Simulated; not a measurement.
Reactions of C2H7NSSi, SMILES `C=CN[SiH2]S`.

Gas-phase electronic energies from the program, PBE0-D4/def2-TZVP geometries. CBS: MP2 limit from def2 TZ/QZ plus the TZ coupled-cluster correction, frozen cores. This one scheme is used for every species. DFT in def2-TZVPP. For Ga, Ge outer-core shells are correlated without core-valence functions, which leaves a few kJ/mol of doubt a bond. Scalar relativity is left out up to krypton. One conformer a species, not always the lowest.

| reaction | r2SCAN-D4 (kJ/mol) | ωB97M-V (kJ/mol) |
| --- | --- | --- |
| `C=CN[SiH2]S` + `COCO` → `C=COCOC` + `N[SiH2]S` | 17 | 16 |
| `C=CN[SiH2]S` + `O[SiH](Cl)Cl` → `C=CN[SiH2]Cl` + `O[SiH](S)Cl` | -1 | -1 |
| `C=CN[SiH2]S` + `BC(B)C` → `BC(C)[SiH2]S` + `BNC=C` | -88 | -86 |
| `C=CN[SiH2]S` + `OCC[SiH2]Cl` → `OCC[SiH2]S` + `C=CN[SiH2]Cl` | -6 | -8 |
| `C=CN[SiH2]S` + `[SiH3]S` → `C=CS[SiH3]` + `N[SiH2]S` | 9 | 8 |
| `C=CN[SiH2]S` + `[F][GeH2][GaH2]` → `S[SiH2][GaH2]` + `C=C[NH][GeH2][F]` | 51 | 56 |
| `C=CN[SiH2]S` + `BC[SiH2]O` → `O[SiH2]C[SiH2]S` + `BNC=C` | -80 | -80 |

Problem. Give the CCSD(T)/CBS values in the same order. (Estimate.)

Solution. Computed: 18, -2, -86, -7, 4, 50, -81 kJ/mol.

Largest T1 diagnostic: 0.013, for `BNC=C`.

Wall times of runs on species here: PBE0-D4/def2-TZVP vibrational analysis (13 runs), 28 s to 3.6 min each. They ran on 2 to 4 threads of various AMD EPYC and Arm Neoverse processors (where recorded). Some shared hosts; development build.
